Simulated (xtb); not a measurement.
HAl, charge -1, doublet, at the geometry of the source list (GFN-xTB shapes and energies of metal compounds can be far from the true ones) (a state made from the parent by changing its charge; the spin is typed, not shown lowest). Base run: GFN1-xTB (xtb).

Here is a job for xtb.
```
$ xtb mol.xyz --gfn 1 --chrg -1 --uhf 1 --json

# file mol.xyz
2

Al     0.44950000     0.13630000    -0.65720000
H     -0.44950000    -0.13630000     0.65720000
```

The base run was repeated with changes; each row names its change, and settings that it needs were set with it.

| change | ΔE vs base (kcal/mol) | SCF cycles |
|---|---|---|
| base | 0.000 | 6 |
| charge = 1; multiplicity = 2 | 349.8 | 6 |
| charge = -2; multiplicity = 1 | -104.6 | 11 |
| charge = -1; multiplicity = 4 | 137.4 | 8 |
| charge = 0; multiplicity = 1 | 19.46 | 8 |
| charge = 0; multiplicity = 3 | 177.0 | 6 |

All states are at the same geometry, so the differences are vertical. In GFN-xTB differences between charges lack an empirical shift and aren't ionisation energies, and spin states lack spin polarisation.
